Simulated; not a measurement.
H₂ISi, charge +1, singlet, at a GFN2-xTB geometry (a state made from the parent by changing its charge) (all electrons, no relativity); CAM-B3LYP/6-311G**.

The input:
Input:
```yaml
crystal:
  periodic: [false, false, false]
  atoms:
    - {symbol: Si, position_ang: [-1.82000623, 0.04632075, -0.02382735]}
    - {symbol: I, position_ang: [0.57599065, -0.01465946, 0.00754081]}
    - {symbol: H, position_ang: [-2.49146625, 1.33625566, -0.02296859]}
    - {symbol: H, position_ang: [-2.55595083, -1.20779449, -0.04311171]}
basis:
  gaussian:
    orbitals: 6-311G__.json
hamiltonian:
  xc: cam_b3lyp
total_charge: 1
scf: {lower_state_search: off}
```
The basis file holds 6-311G** in the JSON format of the Basis Set Exchange.

Write the output that the program gives for this input, abridged.


```
Functional definition: CAM-B3LYP
these checks for a lower state are left out or cut short: stability, starts, cluster_reference, orbital_swaps, neighbouring_geometries, increment
837 factors; integrals over basis functions are off by at most 9.2e-4 eV
186 factors; integrals over basis functions are off by at most 4.8e-5 eV
mean field evaluation 1: about -196197.6771 eV, gradient 2.0e1 eV
mean field evaluation 2: about -196197.6181 eV, gradient 2.4e1 eV
mean field evaluation 4: about -196198.4778 eV, gradient 5.9e-1 eV
mean field evaluation 8: about -196198.4810 eV, gradient 7.2e-3 eV
mean field evaluation 16: about -196198.4810 eV, gradient 2.1e-6 eV
mean field -196198.48101287 eV, -7210.1611891160 hartree, gradient 2.1e-6 eV, S^2 0.000000; 0 other end points of the search recorded, 0 dependent functions left out
reference -196198.48111667 eV, -7210.1611929309 hartree; 34, 34 occupied and 67, 67 virtual orbitals, 837 factors
Total energy: -196198.48111667 eV, -7210.1611929309 hartree
Checks for a lower state left out: stability, starts, cluster_reference, orbital_swaps, neighbouring_geometries, increment
```
